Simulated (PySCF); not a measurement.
# A survey of $^{33}$S NMR shifts

One conformer, non-relativistic, no solvent, equivalent nuclei averaged. Shielding tensors at PBE0/pcSseg-1 (GIAO); GFN2-xTB geometry; PySCF.

Shieldings were converted by a linear fit to measured shifts: $^{33}$S (scatter 33.3 ppm rms vs sulfate, solution or neat liquid). Occasional misses reach two or three times the rms, and more in compound classes unlike the fitted ones.

(1) Give the $^{33}$S shifts of `Cc1cc(Cl)sc1S(=O)(=O)Cl`, `CC(C)(C)[Si@H](Cl)S[SiH3]`, `C#Cc1cpc(CC)s1`, `Cc1cc(S(=O)(=O)Cl)sc1Cl`, `CC[C@H]([SiH2]Cl)[SiH2]SC`.

(2) Match the shifts -49, -234, -289, -357, -450, -538 ppm to `CC(C)[SiH2]SC[SiH2]Cl`, `CS[Si@@H](Cl)CCC[SiH3]`, `CCc1cccc(Cl)c1S`, `CP1(=N[SiH3])CCSCC1`, `CS[C@@](C)([SiH3])C[SiH2]Cl`, `O=C(Cl)c1ccc(C(=O)Cl)s1`.

Results:

(1) 
```tsv
compound	environment	δ (ppm)
[CH3:1][c:2]1[cH:3][c:4]([Cl:5])[s:6][c:7]1[S:8](=[O:9])(=[O:10])[Cl:11]	S8: sulfonyl sulfur	-24
[CH3:1][c:2]1[cH:3][c:4]([Cl:5])[s:6][c:7]1[S:8](=[O:9])(=[O:10])[Cl:11]	S6: aromatic ring sulfur	-66
CC(C)(C)[Si@H](Cl)S[SiH3]	sulfur bonded to 2 Si	-565
C#Cc1cpc(CC)s1	aromatic ring sulfur	26
[CH3:1][c:2]1[cH:3][c:4]([S:5](=[O:6])(=[O:7])[Cl:8])[s:9][c:10]1[Cl:11]	S5: sulfonyl sulfur	-27
[CH3:1][c:2]1[cH:3][c:4]([S:5](=[O:6])(=[O:7])[Cl:8])[s:9][c:10]1[Cl:11]	S9: aromatic ring sulfur	-72
CC[C@H]([SiH2]Cl)[SiH2]SC	sulfur bonded to C, Si	-526
```

(2) -49: O=C(Cl)c1ccc(C(=O)Cl)s1 (aromatic ring sulfur); -234: CS[C@@](C)([SiH3])C[SiH2]Cl (sulfide sulfur); -289: CP1(=N[SiH3])CCSCC1 (sulfide sulfur); -357: CCc1cccc(Cl)c1S (thiol sulfur); -450: CS[Si@@H](Cl)CCC[SiH3] (sulfur bonded to C, Si); -538: CC(C)[SiH2]SC[SiH2]Cl (sulfur bonded to C, Si).

Timing: 11 timed runs behind this (PBE0/pcSseg-1 NMR shielding; inputs of 13 to 23 atoms) took 48 s to 3.1 min of wall time each (median 99 s), on one thread of various AMD EPYC and Arm Neoverse processors (where recorded). Some hosts were shared with other jobs, which can slow a run.
